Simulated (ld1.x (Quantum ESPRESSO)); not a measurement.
**bismuth TM: all-electron and pseudo phase curves**

```
Element                 : bismuth (Bi)
Generator               : ld1.x (Quantum ESPRESSO) 7.5
Type                    : norm-conserving Troullier–Martins (Kleinman–Bylander form)
Functional              : LDA (PZ)
Relativity              : fully relativistic
Frozen core             : [Xe] 4f14 5d10
Valence charge          : 5
Reference configuration : 6s1.5 6p3.5
Partial waves           : 6s (bound): rc 2.00 bohr; 6p (bound): rc 2.60 bohr; 6d channel at -0.1 Ry: rc 2.35 bohr
Local potential         : all-electron potential smoothed inside 2.00 bohr (lloc = -1)
Core correction         : a·sin(br)/r model core, default radius (core density twice the valence density)
```

Open shells are filled in proportion to 2j + 1 (rel_dist='average').

The phase is arctan(r·u′/u) with u = r·R(r), unwrapped; energies in Ry, scanned from -3 to 5 Ry. A pole is an energy at which the radial function vanishes at the test radius. The pseudo phase is shifted by a multiple of π to meet the all-electron one at the reference energy, and phase errors are pseudo minus all-electron; the curves can meet again beyond the range given. Levels narrower than the energy grid can be missing from the lists of poles.

```tsv
channel	radius (bohr)	reference energy (Ry)	poles, all-electron	poles, pseudo	unbroken range about the reference energy with phases within 0.05 rad	phase error 1 Ry above the reference energy (rad)
s	2.86	-1.12	-0.42	-1.48, -0.40	-1.4 to 2.2	+0.004
p1/2	2.86	-0.49	0.68	0.61, 2.97	below 1.4	-0.011
p3/2	2.86	-0.34	1.25	0.97, 2.26	below 1.0	-0.025
d3/2	2.86	-0.10	-2.13, 3.40	1.11	-1.8 to 0.3	-1.209
d5/2	2.86	-0.10	-1.90, 3.56	1.00	-1.5 to 0.3	-1.630
```

Note: ghost states, extra bound levels that the all-electron valence spectrum of the same l lacks: d3/2 at -5678.8 eV, d5/2 at -232.8 eV, s at -20.1 eV. A true bound ghost makes a file unfit for plane-wave use.

Phases in the p3/2 channel:

```csv
E (Ry),all-electron,pseudo
-3.00,1.335,1.333
-2.52,1.303,1.301
-2.04,1.255,1.252
-1.56,1.172,1.168
-1.08,0.990,0.985
-0.60,0.377,0.373
-0.12,-0.910,-0.913
0.36,-1.347,-1.361
0.84,-1.498,-1.534
1.32,-1.580,-1.724
1.80,-1.639,-4.535
2.28,-1.693,-4.716
2.76,-1.753,-4.782
3.24,-1.837,-4.836
3.72,-1.988,-4.899
4.20,-2.373,-4.990
4.68,-3.462,-5.169
```

Run time: the calculation behind this took 3 s (wall time) on one thread (processor not recorded).
